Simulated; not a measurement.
Values are calculated unless marked as measured or tabulated.
Species: Ac2.2+. Configuration: [Ne] 3s(up 1, down 0.8) 3p6 3d10 4s2 4p6 4d10 4f14 5s2 5p6 5d10 6s2 6p6 7s1 (fractional occupations, a model configuration).

Code: a radial shooting solver on a logarithmic mesh with Libxc functionals. Model: scalar-relativistic Kohn-Sham, r2SCAN, spin-polarised, spherical densities, finite nucleus; open shells are filled with parallel spins first (spin-orbit coupling, left out, can overturn this in heavy ions); meta-GGA in the generalised Kohn-Sham scheme; Fermi nuclear charge, rms radius 5.6697 fm.

Energy parts (eV):
total: -698174.18
kinetic: 809540.84
electron-nucleus: -1755603.65
Hartree: 259958.06
exchange-correlation: -12069.43

Orbitals (lengths in bohr, moments of r in powers of bohr):
| orbital | occ. | eigenvalue (eV) | <1/r> |
|---|---|---|---|
| 1s up | 1 | -107157.2 | 115.7 |
| 1s down | 1 | -107156.2 | 115.7 |
| 2s up | 1 | -19847.97 | 27.27 |
| 2s down | 1 | -19847.40 | 27.27 |
| 2p up | 3 | -16679.48 | 23.16 |
| 2p down | 3 | -16678.91 | 23.16 |
| 3s up | 1 | -4986.404 | 10.09 |
| 3s down | 0.8 | -4984.317 | 10.09 |
| 3p up | 3 | -4095.288 | 8.924 |
| 3p down | 3 | -4093.394 | 8.924 |
| 3d up | 5 | -3279.750 | 8.301 |
| 3d down | 5 | -3278.337 | 8.302 |
| 4s up | 1 | -1263.165 | 4.387 |
| 4s down | 1 | -1262.984 | 4.387 |
| 4p up | 3 | -970.1433 | 3.896 |
| 4p down | 3 | -970.0011 | 3.896 |
| 4d up | 5 | -659.8206 | 3.517 |
| 4d down | 5 | -659.7505 | 3.517 |
| 4f up | 7 | -326.8434 | 3.167 |
| 4f down | 7 | -326.5333 | 3.165 |
| 5s up | 1 | -286.1845 | 1.940 |
| 5s down | 1 | -286.1178 | 1.940 |
| 5p up | 3 | -197.6124 | 1.682 |
| 5p down | 3 | -197.5533 | 1.683 |
| 5d up | 5 | -100.0505 | 1.381 |
| 5d down | 5 | -99.9707 | 1.381 |
| 6s up | 1 | -58.3690 | 0.8250 |
| 6s down | 1 | -58.2927 | 0.8234 |
| 6p up | 3 | -36.9074 | 0.6685 |
| 6p down | 3 | -36.8017 | 0.6724 |
| 7s up | 1 | -16.5608 | 0.3479 |

The highest occupied level is 7s up at -16.561 eV. The spin density at the nucleus is 15814 e/bohr^3 (1s 69, 2s 31, 3s 15526, 4s 1, 5s 1, 6s 5, 7s 180). The electron density at the nucleus is 5.293e+06 e/bohr^3 (large components only).

Cost: the run behind this took 0.34 s of wall time on one thread (processor not recorded).
